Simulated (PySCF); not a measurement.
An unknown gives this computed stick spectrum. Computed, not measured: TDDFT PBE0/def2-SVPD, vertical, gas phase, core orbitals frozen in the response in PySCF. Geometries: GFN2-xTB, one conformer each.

```csv
state,E (eV),f,"main configurations (H = HOMO, L = LUMO)"
S1,2.99,0.0015,H→L (95%)
S2,5.00,0.037,H-1→L (94%)
S3,5.22,0.0048,"H-2→L (49%), H→L+2 (41%)"
S4,5.27,0.0019,"H-2→L (45%), H→L+2 (43%)"
S5,5.56,0.046,"H→L+1 (83%), H→L+2 (10%)"
S6,6.35,0.070,H-3→L (83%)
S7,6.38,0.014,H→L+3 (89%)
S8,6.49,0.025,H-1→L+1 (80%)
```

Triplets computed (Tamm–Dancoff): 2.36, 3.74, 4.85 eV.

Orbital energies (eV): HOMO-3 -9.42, HOMO-2 -8.61, HOMO-1 -7.97, HOMO -6.86, LUMO -2.03, LUMO+1 -0.22, LUMO+2 -0.17.

Task: Which candidate is it? All have the formula C5H7FOSi.
A. `C#C[Si@@H](C)[C@H](F)C=O`
B. `FC1=C[C@@H](O[SiH3])C=C1`
C. `C=C1CC(=O)[Si@@H]1CF`
D. `C([Si@H]([C@H](C=O)F)C)#C`
E. `FC[Si@H]1C=CC=CO1`

Result: C. Its S1, at 2.99 eV, is the lowest among the candidates; the nearest of the others has S1 at 4.22 eV. S1 is HOMO→LUMO (95%). Löwdin shares by element: HOMO oxygen 45%, carbon 31% or more, silicon 13%; LUMO carbon 35% or more, oxygen 20%, silicon 11% (atoms not listed hold the other 33%). At the same level the other candidates give, for their lowest levels:
- `FC[Si@H]1C=CC=CO1`: 4.44 eV (f 0.109); 5.36 eV (f 0.003); 5.77 eV (f 0.001); 6.12 eV (f 0.002); 6.55 eV (f 0.007); T1 2.76 eV; HOMO -6.45, LUMO -1.28 eV
- `FC1=C[C@@H](O[SiH3])C=C1`: 4.56 eV (f 0.038); 5.67 eV (f 0.009); 6.20 eV (f 0.008); 6.24 eV (f 0.019); 6.59 eV (f 0.001); T1 2.80 eV; HOMO -6.78, LUMO -1.35 eV
- `C#C[Si@@H](C)[C@H](F)C=O`: 4.24 eV (f 0.003); 5.96 eV (f 0.018); 6.13 eV (f 0.011); 6.16 eV (f 0.012); 6.32 eV (f 0.008); T1 3.62 eV; HOMO -7.67, LUMO -1.25 eV
- `C#C[Si@@H](C)[C@@H](F)C=O`: 4.22 eV (f 0.005); 5.89 eV (f 0.010); 6.02 eV (f 0.087); 6.27 eV (f 0.010); 6.45 eV (f 0.011); T1 3.60 eV; HOMO -7.74, LUMO -1.38 eV

Shape of the structure used: `[CH2:1]=[C:2]1[CH2:3][C:4](=[O:5])[Si@@H:6]1[CH2:7][F:8]`: C4–Si6–C7–F8 -172°.

Timing: 5 timed runs behind this (TDDFT PBE0/def2-SVPD; inputs of 15 atoms) took 20 s to 2.2 min of wall time each (median 52 s), on one thread of various AMD EPYC, Arm Neoverse and Intel Xeon processors. The hosts were shared with other jobs.
